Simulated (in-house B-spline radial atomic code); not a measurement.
Radial electron density of Db VIII (Db7+), [Xe] 4f14 5d10 (5f5/2)4 (5f7/2)8 6s2 (6p1/2)1 (6p3/2)4 (8p3/2)1. All numbers are computed (Dirac-Hartree-Fock, average of the jj configuration; Fermi nucleus of rms radius 5.95995 fm) with an all-electron radial atomic-structure program (B-spline basis), not measured.

Columns: r (bohr), 4πr²n(r) (electrons per bohr), bar.

```
 0.00019    5.773 #
0.000242    8.196 ##
0.000308    11.44 ##
0.000391     15.7 ###
0.000498     21.4 ####
0.000633    28.75 ######
0.000805    38.22 ########
 0.00102    49.95 ##########
  0.0013    64.75 ##############
 0.00165    82.12 #################
  0.0021    102.2 #####################
 0.00267    123.8 ##########################
  0.0034    145.3 ##############################
 0.00432    163.6 ##################################
 0.00549    175.6 #####################################
 0.00698    178.5 #####################################
 0.00888      172 ####################################
  0.0113    160.3 #################################
  0.0144    152.4 ################################
  0.0182    158.4 #################################
  0.0232    180.4 ######################################
  0.0295    204.3 ###########################################
  0.0375    207.9 ###########################################
  0.0477    187.1 #######################################
  0.0606    171.8 ####################################
  0.0771      190 ########################################
   0.098    210.5 ############################################
   0.125    182.6 ######################################
   0.158    143.1 ##############################
   0.201    150.9 ################################
   0.256    156.8 #################################
   0.326    106.5 ######################
   0.414    64.35 #############
   0.526    60.75 #############
   0.669    53.55 ###########
   0.851    35.32 #######
    1.08    20.72 ####
    1.37    10.26 ##
    1.75    3.357 #
    2.22   0.7695 
    2.83  0.06253 
    3.59   0.1576 
    4.57   0.3902 
    5.81    0.165 
    7.38  0.01645 
    9.39 0.0003256 
    11.9 1.01e-06 
    15.2 6.589e-12
```

On this grid the curve has 5 maxima, near 0.00698, 0.0375, 0.098, 0.256, 4.57 bohr.

The 5f5/2 radial function P(r) = rR(r), positive near the nucleus, with its small component Q(r) (sign convention: Q ≈ (P' + κP/r)/2c):

```
r (bohr)         P          Q
  0.0144  0.001536   0.002109
  0.0232  0.007426   0.006597
  0.0375   0.03297    0.01806
  0.0606    0.1234    0.03964
   0.098    0.3509    0.06154
   0.158    0.6386     0.0527
   0.256    0.4747   0.002343
   0.414   -0.4932   -0.03359
   0.669    -1.215   -0.02141
    1.08   -0.8413   -0.00371
    1.75   -0.2307  0.0003788
    2.83  -0.01799   9.56e-05
```

Timing: the calculation behind this took 1.9 s of wall time on one thread (processor not recorded).
